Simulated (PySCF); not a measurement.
## Electron correlation in Gd⁺ (gadolinium, charge +1)

[Xe] 4f8 6s1, high-spin 8F determinant (an excited configuration). Calculation: PySCF 2.14, in cc-pVDZ-X2C (8s7p5d3f1g, 84 functions); the spin-free X2C one-electron Hamiltonian (Gaussian nucleus). Frozen: [Kr] 4d10; 17 electrons correlated.

| level | correlation energy (mhartree) |
| --- | --- |
| CCSD | -493.48 |
| (T) | -18.04 |
| CCSD(T) | -511.52 |

Diagnostics: T1 = 0.016, D1 = 0.0458, largest double amplitude 0.028.

Task: Is a single reference adequate?

Result: Yes, within this model without spin-orbit coupling: T1 lies below 0.03 and no double amplitude reaches 0.07.
